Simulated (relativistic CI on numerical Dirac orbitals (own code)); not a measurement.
# Calculated levels, Po XXVI

These numbers are calculated, not measured: Dirac-Coulomb-Breit CI, separate exchange-only KLI orbitals for each configuration, model QED, unscaled Slater integrals (own radial code, finite nucleus).

Configurations in the expansion (outside the closed core [Ar] 3d10): 4s2 4p6 4d10 4f13, 4s2 4p6 4d10 4f12 5s, 4s2 4p6 4d10 4f11 5s2, 4s2 4p6 4d10 4f12 5p, 4s2 4p6 4d9 4f14, 4s2 4p6 4d10 4f11 5s 5p, 4s2 4p6 4d10 4f11 5p2, 4s2 4p6 4d10 4f11 5s 5d, 4s2 4p6 4d10 4f12 5d, 4s2 4p6 4d10 4f11 5p 5d, 4s2 4p6 4d9 4f12 5s2, 4s2 4p5 4d10 4f14, 4s2 4p6 4d9 4f13 5s, 4s2 4p6 4d10 4f12 5f, 4s2 4p6 4d10 4f12 6s, 4s2 4p6 4d9 4f12 5s 5p, 4s2 4p6 4d10 4f11 5d2, 4s2 4p6 4d10 4f12 6p, 4s2 4p6 4d9 4f13 5p, 4s2 4p6 4d9 4f12 5p2, 4s2 4p6 4d10 4f12 5g, 4s 4p6 4d10 4f14, 4s2 4p6 4d10 4f12 6d, 4s2 4p6 4d8 4f14 5s, 4s2 4p6 4d10 4f12 6f, 4s2 4p5 4d10 4f12 5s2, 4s2 4p6 4d10 4f12 7s, 4s2 4p6 4d8 4f13 5s2, 4s2 4p6 4d8 4f14 5p, 4s2 4p6 4d10 4f12 7p, 4s2 4p6 4d8 4f14 5d, 4s2 4p5 4d10 4f13 5s, 4s2 4p5 4d9 4f14 5s, 4s 4p6 4d10 4f13 5s. Levels of other configurations are missing.

The lowest level is 4s2 4p6 4d10 4f13 2F°_7/2, with 100 % of that term; Hund's rules for 4s2 4p6 4d10 4f13 give 2F° with J = 7/2, in agreement.

| No. | Configuration | Term | J | E (cm⁻¹) | % | Next component (%) | Landé g |
| --- | --- | --- | --- | --- | --- | --- | --- |
| 1 | 4s2 4p6 4d10 4f13 | 2F° | 7/2 | 0 | 100 |  | 1.139 |
| 2 | 4s2 4p6 4d10 4f13 | 2F° | 5/2 | 49474 | 100 |  | 0.853 |
| 3 | 4s2 4p6 4d10 4f12 5s | 4H | 13/2 | 598772 | 97 | 2 2I | 1.224 |
| 4 | 4s2 4p6 4d10 4f12 5s | 2H | 11/2 | 609384 | 52 | 45 4H | 1.101 |
| 5 | 4s2 4p6 4d10 4f12 5s | 4F | 9/2 | 611697 | 65 | 31 2G | 1.248 |
| 6 | 4s2 4p6 4d10 4f12 5s | 2G | 7/2 | 618203 | 40 | 32 2F | 1.025 |
| 7 | 4s2 4p6 4d10 4f12 5s | 4F | 3/2 | 646713 | 46 | 45 2D | 0.672 |
| 8 | 4s2 4p6 4d10 4f12 5s | 2D | 5/2 | 647457 | 44 | 33 4F | 1.176 |
| 9 | 4s2 4p6 4d10 4f12 5s | 4H | 9/2 | 649456 | 80 | 14 2H | 0.975 |
| 10 | 4s2 4p6 4d10 4f12 5s | 4H | 11/2 | 651342 | 55 | 45 2H | 1.110 |
| 11 | 4s2 4p6 4d10 4f12 5s | 4F | 7/2 | 658893 | 58 | 24 4H | 1.035 |
| 12 | 4s2 4p6 4d10 4f12 5s | 2G | 9/2 | 663484 | 39 | 34 2H | 1.098 |
| 13 | 4s2 4p6 4d10 4f12 5s | 4F | 5/2 | 667597 | 50 | 40 2F | 0.993 |
| 14 | 4s2 4p6 4d10 4f12 5s | 2F | 7/2 | 668644 | 60 | 20 4F | 1.069 |
| 15 | 4s2 4p6 4d10 4f12 5s | 4P | 5/2 | 697310 | 55 | 36 2F | 1.276 |
| 16 | 4s2 4p6 4d10 4f12 5s | 4F | 3/2 | 698957 | 38 | 28 2P | 1.023 |
| 17 | 4s2 4p6 4d10 4f12 5s | 4P | 1/2 | 700567 | 74 | 19 2S | 2.392 |
| 18 | 4s2 4p6 4d10 4f12 5s | 4H | 7/2 | 703801 | 52 | 39 2G | 0.791 |
| 19 | 4s2 4p6 4d10 4f12 5s | 2H | 9/2 | 710090 | 50 | 28 2G | 0.988 |
| 20 | 4s2 4p6 4d10 4f12 5s | 2I | 13/2 | 712288 | 97 | 2 4H | 1.077 |
| 21 | 4s2 4p6 4d10 4f12 5s | 2I | 11/2 | 712561 | 97 | 3 2H | 0.925 |
| 22 | 4s2 4p6 4d10 4f12 5s | 4P | 3/2 | 718788 | 71 | 21 2P | 1.563 |
| 23 | 4s2 4p6 4d10 4f12 5s | 2P | 1/2 | 729194 | 84 | 14 4P | 0.972 |
| 24 | 4s2 4p6 4d10 4f12 5s | 2D | 5/2 | 742806 | 50 | 25 4P | 1.227 |
| 25 | 4s2 4p6 4d10 4f12 5s | 2P | 3/2 | 746524 | 44 | 42 2D | 0.995 |
| 26 | 4s2 4p6 4d10 4f12 5s | 2S | 1/2 | 826538 | 78 | 12 4P | 1.965 |
| 27 | 4s2 4p6 4d10 4f12 5p | 4G° | 11/2 | 1030149 | 62 | 19 2H° | 1.204 |
| 28 | 4s2 4p6 4d10 4f12 5p | 2I° | 13/2 | 1038420 | 44 | 29 4I° | 1.118 |
| 29 | 4s2 4p6 4d10 4f12 5p | 2F° | 7/2 | 1042848 | 32 | 32 4D° | 1.193 |
| 30 | 4s2 4p6 4d10 4f12 5p | 2G° | 9/2 | 1048298 | 34 | 26 2H° | 1.088 |
| 31 | 4s2 4p6 4d10 4f12 5p | 2D° | 3/2 | 1077077 | 43 | 25 2P° | 0.984 |
| 32 | 4s2 4p6 4d10 4f12 5p | 2F° | 5/2 | 1079672 | 44 | 28 4G° | 0.885 |
| 33 | 4s2 4p6 4d10 4f12 5p | 4G° | 9/2 | 1081969 | 35 | 30 4H° | 1.049 |
| 34 | 4s2 4p6 4d10 4f12 5p | 4I° | 11/2 | 1082518 | 54 | 20 2I° | 0.993 |
| 35 | 4s2 4p6 4d10 4f12 5p | 4G° | 7/2 | 1091086 | 30 | 25 2G° | 1.028 |
| 36 | 4s2 4p6 4d10 4f12 5p | 4F° | 5/2 | 1096446 | 40 | 30 4D° | 1.137 |
| 37 | 4s2 4p6 4d10 4f12 5p | 2H° | 9/2 | 1096569 | 31 | 24 2G° | 0.991 |
| 38 | 4s2 4p6 4d10 4f12 5p | 4G° | 7/2 | 1102678 | 31 | 29 2F° | 1.054 |
| 39 | 4s2 4p6 4d10 4f12 5p | 4P° | 3/2 | 1127119 | 28 | 21 4D° | 1.221 |
| 40 | 4s2 4p6 4d10 4f12 5p | 4G° | 5/2 | 1131579 | 29 | 26 2D° | 1.038 |
| 41 | 4s2 4p6 4d10 4f12 5p | 4D° | 1/2 | 1132042 | 42 | 40 2P° | 0.695 |
| 42 | 4s2 4p6 4d10 4f12 5p | 4I° | 9/2 | 1136350 | 44 | 38 2H° | 0.862 |
| 43 | 4s2 4p6 4d10 4f12 5p | 2K° | 13/2 | 1143532 | 74 | 24 2I° | 0.968 |
| 44 | 4s2 4p6 4d10 4f12 5p | 2H° | 11/2 | 1145177 | 66 | 31 2I° | 1.039 |
| 45 | 4s2 4p6 4d10 4f12 5p | 4P° | 1/2 | 1146169 | 55 | 28 4D° | 1.796 |
| 46 | 4s2 4p6 4d10 4f12 5p | 2G° | 7/2 | 1147620 | 39 | 24 4H° | 0.913 |
| 47 | 4s2 4p6 4d10 4f12 5p | 4D° | 3/2 | 1156701 | 49 | 29 2P° | 1.225 |
| 48 | 4s2 4p6 4d10 4f12 5p | 2F° | 5/2 | 1175562 | 41 | 24 2D° | 1.014 |
| 49 | 4s2 4p6 4d10 4f12 5p | 2D° | 3/2 | 1180941 | 36 | 28 2P° | 1.132 |
| 50 | 4s2 4p6 4d10 4f12 5p | 2P° | 1/2 | 1258850 | 82 | 13 4D° | 0.662 |
| 51 | 4s2 4p6 4d10 4f11 5s2 | 4I° | 15/2 | 1264694 | 89 | 10 2K° | 1.182 |
| 52 | 4s2 4p6 4d10 4f11 5s2 | 2G° | 9/2 | 1294412 | 42 | 36 4F° | 1.141 |
| 53 | 4s2 4p6 4d10 4f11 5s2 | 2H° | 11/2 | 1300977 | 55 | 23 4G° | 1.101 |
| 54 | 4s2 4p6 4d10 4f11 5s2 | 4I° | 13/2 | 1308778 | 96 | 3 2K° | 1.099 |
| 55 | 4s2 4p6 4d10 4f11 5s2 | 2P° | 3/2 | 1310213 | 36 | 29 2D° | 1.272 |
| 56 | 4s2 4p6 4d10 4f11 5s2 | 4I° | 9/2 | 1333375 | 32 | 32 4F° | 0.990 |
| 57 | 4s2 4p6 4d10 4f11 5s2 | 2D° | 5/2 | 1336583 | 49 | 38 4F° | 1.120 |
| 58 | 4s2 4p6 4d10 4f11 5s2 | 4G° | 11/2 | 1340976 | 48 | 46 4I° | 1.118 |
| 59 | 4s2 4p6 4d10 4f11 5s2 | 4F° | 7/2 | 1343273 | 82 | 12 2G° | 1.189 |
| 60 | 4s2 4p6 4d10 4f11 5s2 | 4S° | 3/2 | 1347787 | 46 | 27 4F° | 1.253 |
| 61 | 4s2 4p6 4d10 4f11 5s2 | 2G° | 7/2 | 1353077 | 35 | 31 4G° | 1.025 |
| 62 | 4s2 4p6 4d10 4f11 5s2 | 2K° | 15/2 | 1355199 | 76 | 13 2L° | 1.060 |
| 63 | 4s2 4p6 4d10 4f11 5s2 | 4G° | 9/2 | 1359553 | 60 | 18 4F° | 1.162 |
| 64 | 4s2 4p6 4d10 4f12 5p | 4I° | 15/2 | 1359826 | 97 | 3 2K° | 1.193 |
| 65 | 4s2 4p6 4d10 4f12 5p | 2G° | 9/2 | 1366921 | 60 | 30 4G° | 1.133 |
| 66 | 4s2 4p6 4d10 4f12 5p | 4G° | 11/2 | 1368234 | 46 | 43 2H° | 1.172 |
| 67 | 4s2 4p6 4d10 4f11 5s2 | 2H° | 11/2 | 1371743 | 50 | 33 4I° | 1.075 |
| 68 | 4s2 4p6 4d10 4f11 5s2 | 2D° | 5/2 | 1371923 | 43 | 27 4D° | 1.171 |
| 69 | 4s2 4p6 4d10 4f11 5s2 | 2P° | 1/2 | 1372682 | 85 | 14 4D° | 0.570 |
| 70 | 4s2 4p6 4d10 4f11 5s2 | 2K° | 13/2 | 1378136 | 56 | 42 2I° | 0.993 |

Energies count from the lowest computed level; ° marks odd parity.

The mean weight of the leading LS term, summed over parents, in these 70 levels is 56 %, and that of the leading jj configuration (from the same eigenvectors) 90 %, so the LS labels are nominal.

At this charge transitions that keep the count of f electrons are usually good to a few per cent. Terms inside the open d or f shell come out too wide with unscaled integrals, by 10 to 20 % near the neutral atom and by less at high charge. Levels that differ in their count of f electrons can be misplaced by several ten thousand cm⁻¹, since the correlation energy of f electrons is missing or only estimated; rates across such gaps can be off by orders of magnitude.

LS names give the leading component of a level, which can be under half, so a name can repeat, a term be missing and a line seem to break the LS rules.

Timing: the run behind this took 20 s of wall time on one thread (processor not recorded).
